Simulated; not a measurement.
Species: Fl I. Configuration: [Rn] 5f14 6d10 7s2 7p2 (a chosen configuration; the ground configuration is not known).

Method: scalar-relativistic Kohn-Sham, exchange-only r2SCAN, spin-polarised, spherical densities, finite nucleus; open shells are filled with parallel spins first (spin-orbit coupling, left out, can overturn this in heavy ions); meta-GGA in the generalised Kohn-Sham scheme; Fermi nuclear charge, rms radius 6.1 fm (estimated from 0.836 A^(1/3) + 0.57 fm); computed with a radial shooting solver on a logarithmic mesh with Libxc functionals.

Energy parts (eV):
part                   energy
total             -1339610.04
kinetic            1802585.26
electron-nucleus  -3596721.26
Hartree             473517.91
exchange            -18991.94

Orbitals (lengths in bohr, moments of r in powers of bohr; <r^-3> diverges for s and p1/2; r(max) is where P^2 peaks):
orbital  occ.  eigenvalue (eV)      <r^4>      <r^2>    r(max)  <r^-3>
1s up       1        -202027.6  5.537e-08  0.0001318  0.005005       -
1s down     1        -202027.6  5.537e-08  0.0001318  0.005005       -
2s down     1        -41551.48  6.644e-06   0.001910   0.03306       -
2s up       1        -41551.48  6.644e-06   0.001910   0.03306       -
2p up       3        -30792.67  8.425e-06   0.002035   0.03107  126800
2p down     3        -30792.67  8.425e-06   0.002035   0.03107  126800
3s up       1        -11208.54  0.0002377    0.01248   0.09611       -
3s down     1        -11208.54  0.0002377    0.01248   0.09611       -
3p up       3        -8340.419  0.0003653    0.01525    0.1053   33710
3p down     3        -8340.415  0.0003653    0.01525    0.1053   33710
3d up       5        -6660.757  0.0002979    0.01311   0.08761    2866
3d down     5        -6660.756  0.0002979    0.01311   0.08761    2866
4s up       1        -3242.243   0.004419    0.05571    0.2134       -
4s down     1        -3242.238   0.004419    0.05571    0.2134       -
4p up       3        -2313.547   0.007363    0.07141    0.2403    9886
4p down     3        -2313.541   0.007363    0.07141    0.2403    9886
4d up       5        -1672.226   0.009008    0.07724    0.2434   795.2
4d down     5        -1672.220   0.009007    0.07723    0.2434   795.2
4f up       7        -1086.730   0.008115    0.06959    0.2051   186.1
4f down     7        -1086.725   0.008115    0.06959    0.2051   186.1
5s up       1        -858.1421    0.06397     0.2151    0.4254       -
5s down     1        -858.1234    0.06397     0.2151    0.4254       -
5p up       3        -550.2893     0.1181     0.2904    0.4892    2824
5p down     3        -550.2767     0.1181     0.2904    0.4892    2824
5d up       5        -314.4257     0.1997     0.3702    0.5368   203.5
5d down     5        -314.4092     0.1997     0.3701    0.5368   203.5
6s up       1        -163.5414      1.077     0.8772    0.8374       -
6s down     1        -163.4896      1.079     0.8778    0.8375       -
5f up       7         -98.7583     0.4524     0.5243    0.5874   35.86
5f down     7         -98.7336     0.4524     0.5243    0.5874   35.87
6p down     3         -78.4112      2.750      1.380     1.018   586.6
6p up       3         -78.3933      2.758      1.381     1.017   587.4
6d up       5         -16.7964      13.53      2.805     1.294   25.93
6d down     5         -16.5830      11.87      2.686     1.291   26.58
7s up       1         -15.5191      48.89      5.582     1.904       -
7s down     1         -14.3548      39.28      5.093     1.871       -
7p up       2          -3.2863      404.9      15.32     2.903   38.92

The highest occupied level is 7p up at -3.286 eV. The spin density at the nucleus is -287.1 e/bohr^3 (1s -3.9, 2s 2.4, 3s 1.2, 4s 0.1, 5s 1.5, 6s 8.5, 7s -296.9). Summed over all electrons, <r^2> = 94.57 bohr^2, which gives a Langevin (diamagnetic) susceptibility term of -74.9 x 10^-6 cm^3/mol.

The calculation behind this took 0.26 s (wall time) on one thread (processor not recorded).
